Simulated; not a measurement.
Results of a calculation; reference values are marked as such.
All-electron atom: W21+ in [Ar] 3d10 4s2 4p5 4d10 4f7 5s1 (not the ground configuration).

Code: a radial shooting solver on a logarithmic mesh with Libxc functionals. Model: scalar-relativistic Kohn-Sham, BP86, spin-polarised, spherical densities, finite nucleus; open shells are filled with parallel spins first (spin-orbit coupling, left out, can overturn this in heavy ions); Fermi nuclear charge, rms radius 5.3658 fm.

Energy parts (hartree):
| part | energy |
|---|---|
| total | -15949.1965 |
| kinetic | 17586.4576 |
| electron-nucleus | -38250.1276 |
| Hartree | 5016.3229 |
| exchange-correlation | -301.8494 |

Orbitals (lengths in bohr, moments of r in powers of bohr; r(max) is where P^2 peaks):
| orbital | occ. | eigenvalue (hartree) | r(max) |
|---|---|---|---|
| 1s up | 1 | -2575.642 | 0.01146 |
| 1s down | 1 | -2575.605 | 0.01146 |
| 2s up | 1 | -462.9007 | 0.06567 |
| 2s down | 1 | -462.8727 | 0.06567 |
| 2p up | 3 | -407.7259 | 0.05387 |
| 2p down | 3 | -407.6914 | 0.05387 |
| 3s up | 1 | -123.7112 | 0.1852 |
| 3s down | 1 | -123.4565 | 0.1851 |
| 3p up | 3 | -107.3547 | 0.1833 |
| 3p down | 3 | -107.0963 | 0.1832 |
| 3d up | 5 | -88.50882 | 0.1494 |
| 3d down | 5 | -88.30543 | 0.1492 |
| 4s up | 1 | -41.98480 | 0.4150 |
| 4s down | 1 | -41.51611 | 0.4153 |
| 4p up | 3 | -36.41154 | 0.4328 |
| 4p down | 2 | -35.95777 | 0.4331 |
| 4d up | 5 | -29.38799 | 0.4375 |
| 4d down | 5 | -28.94261 | 0.4380 |
| 4f up | 7 | -21.61757 | 0.3903 |
| 4f down | 0 | -21.15346 | 0.3916 |
| 5s up | 1 | -19.58671 | 0.8332 |
| 5s down | 0 | -19.28413 | 0.8366 |

The highest occupied level is 5s up at -532.98 eV. The configuration is held as typed, so some empty levels lie below it. The density falls to 0.001 e/bohr^3 at r = 1.63 bohr. Summed over all electrons, <r^2> = 7.669 bohr^2, which gives a Langevin (diamagnetic) susceptibility term of -6.07 x 10^-6 cm^3/mol. The electron density at the nucleus is 1.517e+06 e/bohr^3 (large components only). The spin density at the nucleus is 1542 e/bohr^3 (1s -4, 2s -1, 3s -55, 4s 30, 5s 1572). Spin moment in Bohr magnetons: 9.

The calculation behind this took 0.16 s of wall time on one thread (processor not recorded).
